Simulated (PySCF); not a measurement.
Isomers of C2H9FO2Si2.

All values: CAM-B3LYP/def2-SVPD (PySCF) at GFN2-xTB geometries, gas phase, one conformer each. Core orbitals are frozen in the response; Δα² is half the sum of the squared differences of the principal polarisabilities.

Question: Rank by mean static polarisability, lowest first.
A. `[CH3:1][O:2][Si@@H:3]([CH3:4])[O:5][SiH2:6][F:7]` with C1–O2–Si3–C4 -164°, O2–Si3–O5–Si6 -43°, Si3–O5–Si6–F7 -18°
B. `[CH3:1][O:2][SiH2:3][O:4][SiH2:5][CH2:6][F:7]` with C1–O2–Si3–O4 179°, O2–Si3–O4–Si5 45°, Si3–O4–Si5–C6 -164°, O4–Si5–C6–F7 -177°
C. `[F:1][CH2:2][SiH2:3][O:4][CH2:5][O:6][SiH3:7]` with F1–C2–Si3–O4 -179°, C2–Si3–O4–C5 -176°, Si3–O4–C5–O6 151°, O4–C5–O6–Si7 1°
D. `[F:1][SiH2:2][O:3][CH2:4][O:5][CH2:6][SiH3:7]` with F1–Si2–O3–C4 -60°, Si2–O3–C4–O5 -170°, O3–C4–O5–C6 -67°, C4–O5–C6–Si7 178°

Answer: A (11.59 Å³), B (12.05 Å³), C (12.30 Å³), D (12.55 Å³).

Question: Rank by polarisability anisotropy Δα, lowest first.
A. `[OH:1][SiH:2]([OH:3])[C@H:4]([SiH3:5])[CH2:6][F:7]` with H–O1–Si2–O3 32°, O1–Si2–O3–H 163°, O1–Si2–C4–Si5 -60°, Si2–C4–C6–F7 58°
B. `[CH3:1][O:2][CH2:3][Si@@H:4]([F:5])[O:6][SiH3:7]` with C1–O2–C3–Si4 -174°, O2–C3–Si4–F5 -89°, C3–Si4–O6–Si7 -13°
C. `[F:1][SiH2:2][O:3][CH2:4][O:5][CH2:6][SiH3:7]` with F1–Si2–O3–C4 -60°, Si2–O3–C4–O5 -170°, O3–C4–O5–C6 -67°, C4–O5–C6–Si7 178°
D. `[CH3:1][CH2:2][O:3][Si@@H:4]([F:5])[O:6][SiH3:7]` with C1–C2–O3–Si4 -52°, C2–O3–Si4–F5 68°, O3–Si4–O6–Si7 -70°
E. `[OH:1][SiH2:2][O:3][SiH2:4][CH2:5][CH2:6][F:7]` with H–O1–Si2–O3 -38°, O1–Si2–O3–Si4 -28°, Si2–O3–Si4–C5 21°, O3–Si4–C5–C6 70°, Si4–C5–C6–F7 -64°

Answer: E (1.70 Å³), A (1.94 Å³), B (2.21 Å³), D (2.55 Å³), C (3.81 Å³).

Question: Rank by dipole moment, highest first.
A. `[CH3:1][O:2][CH2:3][Si@@H:4]([F:5])[O:6][SiH3:7]` with C1–O2–C3–Si4 -174°, O2–C3–Si4–F5 -89°, C3–Si4–O6–Si7 -13°
B. `[OH:1][SiH:2]([OH:3])[C@H:4]([SiH3:5])[CH2:6][F:7]` with H–O1–Si2–O3 32°, O1–Si2–O3–H 163°, O1–Si2–C4–Si5 -60°, Si2–C4–C6–F7 58°
C. `[CH3:1][CH2:2][O:3][Si@@H:4]([F:5])[O:6][SiH3:7]` with C1–C2–O3–Si4 -52°, C2–O3–Si4–F5 68°, O3–Si4–O6–Si7 -70°
D. `[CH3:1][O:2][Si@@H:3]([CH3:4])[O:5][SiH2:6][F:7]` with C1–O2–Si3–C4 -164°, O2–Si3–O5–Si6 -43°, Si3–O5–Si6–F7 -18°
E. `[OH:1][CH2:2][CH2:3][Si@H:4]([F:5])[O:6][SiH3:7]` with H–O1–C2–C3 57°, O1–C2–C3–Si4 54°, C2–C3–Si4–F5 -136°, C3–Si4–O6–Si7 110°
F. `[OH:1][SiH2:2][O:3][SiH2:4][CH2:5][CH2:6][F:7]` with H–O1–Si2–O3 -38°, O1–Si2–O3–Si4 -28°, Si2–O3–Si4–C5 21°, O3–Si4–C5–C6 70°, Si4–C5–C6–F7 -64°

Answer: A (3.23 D), F (2.97 D), E (1.97 D), C (1.62 D), D (1.43 D), B (1.19 D).

All values together:

```csv
SMILES,μ (D),HOMO (eV),LUMO (eV),α (Å³),Δα (Å³)
OCC[Si@H](F)O[SiH3],1.97,-9.44,0.84,11.92,2.31
CCO[Si@@H](F)O[SiH3],1.62,-10.13,1.03,11.65,2.55
CCO[SiH2]O[SiH2]F,2.85,-9.71,1.11,11.71,2.29
CO[Si@@H](C)O[SiH2]F,1.43,-9.62,1.08,11.59,1.72
O[SiH2]O[SiH2]CCF,2.97,-9.72,1.04,11.91,1.70
F[SiH2]OCOC[SiH3],0.26,-9.75,1.02,12.55,3.81
FC[SiH2]OCO[SiH3],0.86,-9.44,0.70,12.30,2.42
CO[SiH2]O[SiH2]CF,3.29,-9.64,0.93,12.05,2.61
O[SiH](O)[C@H]([SiH3])CF,1.19,-9.40,0.91,12.25,1.94
COC[Si@@H](F)O[SiH3],3.23,-9.41,1.01,11.92,2.21
```

Conformers: `[OH:1][CH2:2][CH2:3][Si@H:4]([F:5])[O:6][SiH3:7]` with H–O1–C2–C3 57°, O1–C2–C3–Si4 54°, C2–C3–Si4–F5 -136°, C3–Si4–O6–Si7 110°; `[CH3:1][CH2:2][O:3][Si@@H:4]([F:5])[O:6][SiH3:7]` with C1–C2–O3–Si4 -52°, C2–O3–Si4–F5 68°, O3–Si4–O6–Si7 -70°; `[CH3:1][CH2:2][O:3][SiH2:4][O:5][SiH2:6][F:7]` with C1–C2–O3–Si4 178°, C2–O3–Si4–O5 178°, O3–Si4–O5–Si6 41°, Si4–O5–Si6–F7 97°; `[CH3:1][O:2][Si@@H:3]([CH3:4])[O:5][SiH2:6][F:7]` with C1–O2–Si3–C4 -164°, O2–Si3–O5–Si6 -43°, Si3–O5–Si6–F7 -18°; `[OH:1][SiH2:2][O:3][SiH2:4][CH2:5][CH2:6][F:7]` with H–O1–Si2–O3 -38°, O1–Si2–O3–Si4 -28°, Si2–O3–Si4–C5 21°, O3–Si4–C5–C6 70°, Si4–C5–C6–F7 -64°; `[F:1][SiH2:2][O:3][CH2:4][O:5][CH2:6][SiH3:7]` with F1–Si2–O3–C4 -60°, Si2–O3–C4–O5 -170°, O3–C4–O5–C6 -67°, C4–O5–C6–Si7 178°; `[F:1][CH2:2][SiH2:3][O:4][CH2:5][O:6][SiH3:7]` with F1–C2–Si3–O4 -179°, C2–Si3–O4–C5 -176°, Si3–O4–C5–O6 151°, O4–C5–O6–Si7 1°; `[CH3:1][O:2][SiH2:3][O:4][SiH2:5][CH2:6][F:7]` with C1–O2–Si3–O4 179°, O2–Si3–O4–Si5 45°, Si3–O4–Si5–C6 -164°, O4–Si5–C6–F7 -177°; `[OH:1][SiH:2]([OH:3])[C@H:4]([SiH3:5])[CH2:6][F:7]` with H–O1–Si2–O3 32°, O1–Si2–O3–H 163°, O1–Si2–C4–Si5 -60°, Si2–C4–C6–F7 58°; `[CH3:1][O:2][CH2:3][Si@@H:4]([F:5])[O:6][SiH3:7]` with C1–O2–C3–Si4 -174°, O2–C3–Si4–F5 -89°, C3–Si4–O6–Si7 -13°.

Cost: 10 timed runs behind this (TDDFT CAM-B3LYP/def2-SVPD; inputs of 16 atoms) took 1.7 to 2.1 min of wall time each (median 1.8 min), on one thread of Arm Neoverse N1. The hosts were shared with other jobs.
